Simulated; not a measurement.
**Worked example: the step energy**

An elementary step of CH$_{9}$BFN, closed shell (CH₅B ([BH2][CH3]) + NH₃ + HF → BNH₄ ([BH2][NH2]) + CH₄ + HF; B–C, H–N, H–F broken or loosened, B–N, C–H, H–F formed or tightened). “Start” and “end” are the PBE0-D4/def2-TZVP structures reached by relaxing down either side of its saddle point, with the molecules still in contact.

Computed with an electronic-structure code (basis: def2-TZVPP and def2-QZVPP); correlated methods freeze the cores.

Energies in eV:

| quantity | end | start |
| --- | --- | --- |
| Hartree–Fock, triple zeta (X = 3) | -6035.82978 | -6035.02108 |
| Hartree–Fock, quadruple zeta (X = 4) | -6036.12995 | -6035.31080 |
| MP2 correlation, X = 3 | -21.79821 | -22.28879 |
| MP2 correlation, X = 4 | -23.44679 | -23.93153 |
| CCSD(T) correlation, X = 3 | -23.70659 | -24.17469 |

(1) Work out the step energy at the basis limit: extrapolate Hartree–Fock as E(X) = E∞ + A exp(−7.88 √X) and the MP2 correlation as E(X) = E∞ + B X^−2.97 (the exponents that Neese and Valeev fitted for def2-TZVPP and QZVPP), then add CCSD(T) − MP2 in triple zeta.

T1 diagnostic: at most 0.012.

Answers

(1) Each step is linear, so take the differences first (end − start): Hartree–Fock -0.80870 (X = 3) and -0.81915 (X = 4); MP2 correlation 0.49058 and 0.48474; CCSD(T) correlation 0.46810.
Two points give E∞ = E(4) + w [E(4) − E(3)], with w = 1/(exp(7.88 (2 − √3)) − 1) = 0.1377 for Hartree–Fock and w = 1/((4/3)^2.97 − 1) = 0.7407 for the correlation.
Hartree–Fock: -0.81915 + 0.1377 × (-0.01045) = -0.8206 eV.
MP2 correlation: 0.48474 + 0.7407 × (-0.00584) = 0.4804 eV.
CCSD(T) − MP2: 0.46810 − 0.49058 = -0.0225 eV.
Sum: -0.8206 + 0.4804 + (-0.0225) = -0.3627 eV, or -8.36 kcal/mol. Plain CCSD(T) in triple zeta gives -0.3406 eV, so the larger basis shifts the result by -0.0221 eV.

Labels in which every atom is bracketed show which atoms are joined, not bond orders.

For scale, one of the runs: CCSD(T)/def2-TZVPP, 250 basis functions, launched by `dft run in.yaml --threads 4 --pin off --events-out ev --progress --plain --max-ram 9574MiB`. Hardware: 4 CPU threads of an Intel Xeon, shared host. Wall time 2.5 min; peak host memory 5.7 GiB.
